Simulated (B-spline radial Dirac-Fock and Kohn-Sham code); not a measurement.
## How the binding energies of Lr³⁺ add up

System: the Lr³⁺ ion, 1s2 2s2 2p6 3s2 3p6 3d10 4s2 4p6 4d10 4f14 5s2 5p6 5d10 5f14 6s2 6p6, inside a Watson sphere of charge -3 and radius 1.8 Å (a model of the Madelung potential; inside it an electron's potential energy is raised by 24.0 eV); nuclear rms radius 5.9465 fm (A = 266).

Input file task.json (cfg lists n, l and occupation; rrms is the nuclear radius in fm):

```json
{"items": [{
  "Z": 103,
  "q": 3,
  "cfg": [[1, 0, 2], [2, 0, 2], [2, 1, 6], [3, 0, 2], [3, 1, 6], [3, 2, 10], [4, 0, 2], [4, 1, 6], [4, 2, 10], [4, 3, 14], [5, 0, 2], [5, 1, 6], [5, 2, 10], [5, 3, 14], [6, 0, 2], [6, 1, 6]],
  "A": 266,
  "rrms": 5.9465,
  "watson": [-3, 1.8],
  "do": ["binding"]
}]}
```

Run with: `python xray_run.py task.json out`

Model: Dirac-Fock (average of configuration) total-energy differences with a finite nucleus, the Breit interaction including its frequency dependence, and self-energy and vacuum-polarisation corrections. Program: a B-spline atomic structure program. The model has no electron correlation. Energies are counted from the vacuum level.

All terms are in eV, carry their sign (relaxation lowers the binding energy) and add up to the binding energy; ⟨r⟩ is the mean radius of the orbital in the initial state.

```
subshell  −ε (Koopmans)  relaxation    Breit      QED  binding energy  ⟨r⟩ (bohr)
       K       154188.3     -118.41  -718.60  -385.77        152965.5       0.011
      L1        30335.9      -71.38   -95.13   -69.04         30100.3       0.047
      L2        29357.2      -78.23  -158.05    -9.84         29111.1       0.037
      L3        22521.0      -69.35   -75.61    -9.93         22366.1       0.049
      M1         8020.8      -42.03   -19.84   -16.09          7942.8       0.123
      M2         7569.7      -43.99   -33.18    -2.80          7489.7       0.115
      M3         5935.2      -39.07   -14.86    -2.83          5878.5       0.136
      M4         5242.8      -43.28   -14.02     0.98          5186.5       0.117
      M5         4938.5      -41.78    -9.34     0.27          4887.6       0.123
      N1         2224.0      -21.43    -4.93    -4.46          2193.2       0.265
      N2         2011.6      -21.77    -8.33    -0.68          1980.8       0.262
      N3         1557.2      -19.13    -3.17    -0.73          1534.2       0.301
      N4         1225.2      -19.69    -2.61     0.29          1203.2       0.294
      N5         1145.6      -18.96    -1.43     0.11          1125.3       0.305
      N6          708.6      -20.27    -0.36     0.30           688.2       0.287
      N7          686.3      -19.88     0.18     0.22           666.8       0.292
      O1          539.9       -9.58    -1.23    -1.21           527.9       0.540
      O2          448.8       -9.24    -2.02    -0.16           437.3       0.555
      O3          329.4       -7.53    -0.63    -0.17           321.1       0.635
      O4          194.7       -6.62    -0.40     0.08           187.7       0.691
      O5          176.6       -6.12    -0.14     0.04           170.4       0.719
      O6          23.93       -3.84     0.08     0.05           20.22       0.956
      O7          21.02       -3.56     0.15     0.04           17.65       0.987
      P1          85.06       -1.81    -0.24    -0.25           82.76       1.190
      P2          54.54       -1.54    -0.34    -0.03           52.63       1.299
      P3          33.70       -0.87    -0.08    -0.02           32.73       1.557
```

For the deepest level, K (1s), the Breit terms make up -0.470 % of the binding energy, QED -0.252 % and orbital relaxation -0.077 %.

Spin-orbit splittings: 2p 6745.0 eV, 3p 1611.2 eV, 3d 298.9 eV, 4p 446.7 eV, 4d 77.89 eV, 4f 21.40 eV, 5p 116.3 eV, 5d 17.33 eV.

Values without a named source are computed, but for edge energies of neutral atoms, which are taken from tables.
